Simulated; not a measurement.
The numbers below are computed, except where a source is named.
Bh II, 106 electrons, occupied as [Rn] 5f14 6d4 7s2.

Code: a radial shooting solver on a logarithmic mesh with Libxc functionals. Model: non-relativistic Kohn-Sham, PBEsol, spin-unpolarised, spherical densities, point nucleus; relativity is left out, which matters for an element this heavy.

Energy parts (eV):
| part | energy |
|---|---|
| total | -999546.01 |
| kinetic | 999359.33 |
| electron-nucleus | -2370011.10 |
| Hartree | 386111.47 |
| exchange-correlation | -15005.70 |

Orbitals (lengths in bohr, moments of r in powers of bohr):
| orbital | occ. | eigenvalue (eV) | <1/r> | <r^2> |
|---|---|---|---|---|
| 1s | 2 | -137449.8 | 106.4 | 0.0002662 |
| 2s | 2 | -24591.74 | 25.40 | 0.004042 |
| 2p | 6 | -23914.87 | 25.46 | 0.002956 |
| 3s | 2 | -6522.601 | 10.14 | 0.02380 |
| 3p | 6 | -6179.726 | 10.11 | 0.02155 |
| 3d | 10 | -5538.164 | 10.08 | 0.01608 |
| 4s | 2 | -1790.963 | 4.731 | 0.1015 |
| 4p | 6 | -1624.135 | 4.665 | 0.1003 |
| 4d | 10 | -1310.644 | 4.537 | 0.09600 |
| 4f | 14 | -869.6720 | 4.350 | 0.08309 |
| 5s | 2 | -421.1067 | 2.302 | 0.3957 |
| 5p | 6 | -350.0693 | 2.218 | 0.4199 |
| 5d | 10 | -221.9602 | 2.032 | 0.4843 |
| 5f | 14 | -62.5199 | 1.648 | 0.7254 |
| 6s | 2 | -70.1661 | 1.001 | 1.869 |
| 6p | 6 | -48.5216 | 0.9037 | 2.272 |
| 6d | 4 | -16.3878 | 0.6606 | 4.307 |
| 7s | 2 | -11.2983 | 0.3757 | 12.18 |

The highest occupied level is 7s at -11.298 eV. Virial ratio -V/T = 2.00019. For comparison, the ionisation energy in NIST's Atomic Spectra Database is 17.5 eV (semi-empirical). In exact Kohn-Sham theory the highest level is minus the ionisation energy, but local and semilocal functionals leave it too shallow, through self-interaction and a potential that decays too fast; potentials with the right tail come closer. Summed over all electrons, <r^2> = 80.57 bohr^2, which gives a Langevin (diamagnetic) susceptibility term of -63.8 x 10^-6 cm^3/mol.

Beside tabulated values, note that spin-unpolarised runs miss the spin-polarisation part of the exchange energy of open shells.

Timing: the calculation behind this took 0.2 s of wall time on one thread (processor not recorded).
